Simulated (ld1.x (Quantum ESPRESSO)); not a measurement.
**Th (Z = 90): ultrasoft pseudisation with Wu–Cohen, scalar-relativistic reference atom.**

- Element: thorium (Th)
- Generator: ld1.x (Quantum ESPRESSO) 7.5
- Type: ultrasoft
- Functional: Wu–Cohen
- Relativity: scalar-relativistic
- Frozen core: [Xe] 4f14 5d10 6s2
- Valence charge: 10
- Reference configuration: 5f0 6p6 6d2 7s0 7p0 (charge +2)
- Partial waves: 7s (bound, empty): rcut 2.75, rcutus 3.30 bohr; 7s channel at 0.3 Ry: rcut 2.75, rcutus 3.30 bohr; 6p (bound): rcut 2.35, rcutus 2.55 bohr; 7p (bound, empty): rcut 2.35, rcutus 2.55 bohr; 6d (bound): rcut 2.10, rcutus 2.90 bohr; 6d channel at 0.8 Ry: rcut 2.10, rcutus 2.90 bohr; 5f (bound, empty): rcut 1.35, rcutus 1.85 bohr; 5f channel at 2.65 Ry: rcut 1.35, rcutus 1.85 bohr
- Local potential: all-electron potential smoothed inside 2.70 bohr (lloc = -1)
- Core correction: none
- Augmentation charge: built from norm-conserving waves at rcut, not smoothed further

Results:

```
Configuration tests                       : test run stopped at test 1 of 7 (negative rho)
Lowest eigenvalue of the overlap operator : -0.40 (d channel); it is negative, so in a basis up to 400 Ry S is not positive definite and the file is unfit for use
```

A Bessel basis up to 400 Ry misses an occupied level by 0.61 Ry, so cutoffs and ghosts were not judged. Its overlap operator is not positive definite in a basis up to 400 Ry (lowest eigenvalue d -0.40), so the file is unfit for use: the generalised eigenproblem breaks down once the basis is large enough, and its test numbers describe a broken file.

Generation and tests took about 1.6 s on one core of a shared server CPU.
